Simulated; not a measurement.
```yaml
crystal:
  periodic: [false, false, false]
  atoms:
    - {symbol: Ru, position_ang: [0.494727, 0.603150, -0.756468]}
    - {symbol: C, position_ang: [-0.731661, -0.245782, 1.043927]}
    - {symbol: C, position_ang: [-1.847122, -1.231649, 0.996054]}
    - {symbol: C, position_ang: [0.661521, -0.555825, 1.181549]}
    - {symbol: C, position_ang: [1.391577, 0.681548, 1.268687]}
    - {symbol: C, position_ang: [0.456006, 1.752038, 1.142262]}
    - {symbol: C, position_ang: [-0.855977, 1.176768, 0.989939]}
    - {symbol: H, position_ang: [-2.671309, -0.874520, 0.363460]}
    - {symbol: H, position_ang: [-2.236805, -1.380641, 2.017337]}
    - {symbol: H, position_ang: [-1.503681, -2.203911, 0.616400]}
    - {symbol: H, position_ang: [1.078069, -1.562371, 1.240875]}
    - {symbol: H, position_ang: [2.467062, 0.783942, 1.417368]}
    - {symbol: H, position_ang: [0.690876, 2.816186, 1.181587]}
    - {symbol: H, position_ang: [-1.792330, 1.726861, 0.891500]}
    - {symbol: C, position_ang: [2.048791, 0.089377, -1.642573]}
    - {symbol: O, position_ang: [3.032162, -0.227314, -2.150545]}
    - {symbol: C, position_ang: [0.274181, 2.064573, -1.892356]}
    - {symbol: O, position_ang: [0.140836, 3.004861, -2.546199]}
    - {symbol: S, position_ang: [-0.813252, -0.776153, -2.259344]}
    - {symbol: C, position_ang: [-0.303080, -2.288665, -1.741526]}
    - {symbol: N, position_ang: [0.019409, -3.352492, -1.361934]}
basis:
  gaussian: {orbitals: def2-TZVP}
total_charge: 1
magnetization: {spin_polarized: true, initial_magnetization: 1}
hamiltonian: {xc: pbe0, dispersion: d4}
scf: {omitted_lower_state_checks: [starts]}
output: {orbitals: {seedname: orbitals}}
```

```sh
$ dft run in.yaml --threads 4 --pin off --events-out ev --progress --plain --max-ram 6963MiB
```

Question: Does this run fit into the memory that it is given?

Answer: No. It has 491 basis functions, and the program plans for 8 GiB where 7 GiB are given.

Timing: the PBE0-D4/def2-TZVP single point behind this (21 atoms in its input) lasted 20 s of wall time on 4 threads of Arm Neoverse V1. The host was shared with other jobs. The program was a development build.
